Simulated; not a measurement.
System: dimethylsilyloxyboronic acid, C₂H₉BO₃Si, charge 0, multiplicity 1. SMILES: C[SiH](OB(O)O)C
Structure (B3LYP-D3(BJ)/def2-TZVP minimum search):
```
Si
O 1 1.6501
B 2 1.3722 1 142.62
O 3 1.3662 2 119.88 1 177.90
H 4 0.9613 3 111.89 2 -0.48
O 3 1.3696 4 116.12 5 179.74
H 6 0.9598 3 114.04 4 -180.00
H 1 1.4825 2 107.07 3 -117.45
C 1 1.8630 8 110.17 2 117.72
H 9 1.0916 1 110.93 8 -60.25
H 9 1.0924 10 108.00 1 121.89
H 9 1.0927 10 107.93 11 116.54
C 1 1.8743 8 108.97 2 -120.30
H 13 1.0928 1 109.88 8 -61.00
H 13 1.0929 14 106.96 1 -121.77
H 13 1.0935 14 107.06 15 -116.55
```
Charge 0, spin multiplicity 1.

Wanted: atomisation energy, in kcal/mol. Set-up: non-relativistic; no spin-orbit coupling; LANL2DZ with its own core potentials from Na on; frozen cores in correlated levels; 6-311+G** with 5d, 6d on Na to Ar; open shells spin-unrestricted; six Cartesian d functions in 6-31G* and its kin unless marked 5d; atomisation electronic, to ground-state atoms. CBS marks a two-point X^-3 extrapolation of the correlation energy; Hartree-Fock from the larger set. Ab initio and DFT rows: single points at B3LYP-D3(BJ) geometries.

Coupled cluster is a level with limits of its own, used here on species with T1 under 0.025 (0.045 for open shells) and stable references: CCSD(T)/CBS(cc-pV(T+d)Z,cc-pV(Q+d)Z).

Value to compare with, CCSD(T)/CBS(cc-pV(T+d)Z,cc-pV(Q+d)Z): 1575.3 kcal/mol.

```tsv
level	program	atomisation energy (kcal/mol)	difference
HF/STO-3G	unnamed code	1354.2	-221.1
HF/3-21G	unnamed code	1092.8	-482.5
HF/LANL2DZ	unnamed code	1059.3	-516.0
HF/6-31G*	unnamed code	1156.2	-419.1
HF/6-311+G**	unnamed code	1157.7	-417.6
```

Among the 5 habitual levels, HF/LANL2DZ lies farthest from CCSD(T)/CBS(cc-pV(T+d)Z,cc-pV(Q+d)Z) (-516.0 kcal/mol) and HF/STO-3G nearest (-221.1); 0 of 5 lie above it, and their mean absolute difference is 411.3 kcal/mol, the median 419.1. One case shows no general order.

The sets are all those run for this method; left out are runs that failed, that the program found above a lower state of the same kind, or whose <S^2> lies over 0.5 above the pure value.
